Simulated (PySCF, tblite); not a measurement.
Isomers of C7H8F2, one GFN2-xTB conformer each. Single-point energies are computed at PBE0/pcSseg-1 (PySCF, gas phase, no added dispersion term), electronic only.

| SMILES | GFN2-xTB relative energy (kJ/mol) |
| --- | --- |
| C#C[C@@]1(F)CC[C@H]1CF | 147.6 |
| C#C[C@@]1(F)CC[C@H](F)C1 | 78.0 |
| CC1=CC(F)=CC[C@@H]1F | 0.0 |
| C=CCC1=CC(F)(F)C1 | 131.2 |

Conformers: `[CH:1]#[C:2][C@@:3]1([F:4])[CH2:5][CH2:6][C@H:7]1[CH2:8][F:9]` with C6–C7–C8–F9 -74°, C2–C3–C5–C6 107°, C3–C5–C6–C7 12°, C5–C6–C7–C8 -132°, C2–C3–C7–C6 -105°; `[CH:1]#[C:2][C@@:3]1([F:4])[CH2:5][CH2:6][C@H:7]([F:8])[CH2:9]1` with C2–C3–C5–C6 85°, C3–C5–C6–C7 39°, C5–C6–C7–F8 90°, C6–C7–C9–C3 6°; `[CH3:1][C:2]1=[CH:3][C:4]([F:5])=[CH:6][CH2:7][C@@H:8]1[F:9]` with C2–C3–C4–F5 172°, C4–C6–C7–C8 23°, C6–C7–C8–F9 85°, C1–C2–C8–C7 -159°; `[CH2:1]=[CH:2][CH2:3][C:4]1=[CH:5][C:6]([F:7])([F:8])[CH2:9]1` with C1–C2–C3–C4 119°, C2–C3–C4–C5 106°.

What does PBE0/pcSseg-1 give for the same structures?

```csv
SMILES,PBE0/pcSseg-1 E (Eh),PBE0/pcSseg-1 (kJ/mol),GFN2-xTB (kJ/mol),point group
CC1=CC(F)=CC[C@@H]1F,-470.65012,0.0,0.0,C1
C=CCC1=CC(F)(F)C1,-470.61003,105.3,131.2,C1
C#C[C@@]1(F)CC[C@H](F)C1,-470.60602,115.8,78.0,C1
C#C[C@@]1(F)CC[C@H]1CF,-470.57341,201.4,147.6,C1
```

Both levels put the same isomer lowest; measured from each level's own lowest isomer, the values differ by up to 53.8 kJ/mol (C#C[C@@]1(F)CC[C@H]1CF: 147.6 against 201.4). As drawn, the lowest has a C=C bond outside aromatic rings, which the highest lacks; the highest has a four-membered ring and a C≡C bond, which the lowest lacks.

Which frontier levels, dipoles and rotational constants go with these structures?

```csv
SMILES,"HOMO (eV, PBE0/pcSseg-1)",LUMO (eV),dipole (D),"A, B, C (MHz)"
CC1=CC(F)=CC[C@@H]1F,-6.55,-1.16,2.53,"2419, 1359, 1002"
C=CCC1=CC(F)(F)C1,-7.80,-0.62,3.08,"4091, 805.3, 772.9"
C#C[C@@]1(F)CC[C@H](F)C1,-8.20,0.19,2.61,"2811, 1187, 1083"
C#C[C@@]1(F)CC[C@H]1CF,-8.14,0.09,1.90,"2150, 1247, 1044"
```

What happens when harmonic zero-point energies from GFN2-xTB frequencies are added?

```json
{"SMILES": "CC1=CC(F)=CC[C@@H]1F", "ZPE (kJ/mol)": "343.3", "electronic (kJ/mol)": "0.0", "with ZPE (kJ/mol)": "0.0"}
{"SMILES": "C=CCC1=CC(F)(F)C1", "ZPE (kJ/mol)": "338.6", "electronic (kJ/mol)": "105.3", "with ZPE (kJ/mol)": "100.5"}
{"SMILES": "C#C[C@@]1(F)CC[C@H](F)C1", "ZPE (kJ/mol)": "342.9", "electronic (kJ/mol)": "115.8", "with ZPE (kJ/mol)": "115.4"}
{"SMILES": "C#C[C@@]1(F)CC[C@H]1CF", "ZPE (kJ/mol)": "340.1", "electronic (kJ/mol)": "201.4", "with ZPE (kJ/mol)": "198.2"}
```

The zero-point energies span 4.7 kJ/mol. The order is unchanged.

Wall times with 17 atoms in the input: PBE0/pcSseg-1 NMR shielding in PySCF (4 runs), 34 to 70 s each. They ran on one thread of various Arm Neoverse and Intel Xeon processors. The times give a sense of scale. The hosts were shared with other jobs, which can slow a run.
